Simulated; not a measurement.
borazine (H6B3N3), singlet, geometry from GFN2-xTB. Base run: the program with HF/cc-pVDZ.

Here is a job for the program.
Input:
```yaml
crystal:
  periodic: [false, false, false]
  atoms:
    - {symbol: B, position_ang: [0.98195810, -1.04565899, -0.10821618]}
    - {symbol: N, position_ang: [1.34631802, 0.28139776, 0.22944157]}
    - {symbol: B, position_ang: [0.40694623, 1.33595783, 0.34491537]}
    - {symbol: N, position_ang: [-0.95184950, 1.01359720, 0.10489807]}
    - {symbol: B, position_ang: [-1.38890433, -0.29029885, -0.23669919]}
    - {symbol: N, position_ang: [-0.39446852, -1.29499495, -0.33433964]}
    - {symbol: H, position_ang: [1.78417932, -1.89992132, -0.19662454]}
    - {symbol: H, position_ang: [2.31992835, 0.48489482, 0.39536573]}
    - {symbol: H, position_ang: [0.73940532, 2.42738292, 0.62669769]}
    - {symbol: H, position_ang: [-1.64019392, 1.74659541, 0.18075671]}
    - {symbol: H, position_ang: [-2.52358463, -0.52746160, -0.43007314]}
    - {symbol: H, position_ang: [-0.67973443, -2.23149023, -0.57612244]}
basis:
  gaussian:
    orbitals: cc-pVDZ
hamiltonian:
  xc: hf
```

Variants of this job, named by their change:

```tsv
change	ΔE vs base (kcal/mol)	<S^2>
base	0.000	0.000
charge = 1; multiplicity = 4	341.8	3.790
charge = 2; multiplicity = 1	641.7	0.000
charge = 1; multiplicity = 2; reference = restricted open-shell	210.9	0.750
charge = 1; multiplicity = 2	207.6	0.772
charge = 0; multiplicity = 5; reference = restricted open-shell	287.3	6.000
reference = unrestricted	-0.007	0.000
charge = -1; multiplicity = 2; reference = restricted open-shell	89.5	0.750
charge = 0; multiplicity = 5	278.3	6.039
charge = 0; multiplicity = 3	154.4	2.044
charge = -1; multiplicity = 2	86.9	0.804
```

All states are at the same geometry, so the differences are vertical. Another spin state of an ion may lie lower. Anions depend strongly on diffuse functions, and one that lies above the neutral species isn't bound at this level. A row whose <S^2> is well above S(S+1) is a mixture of spin states.
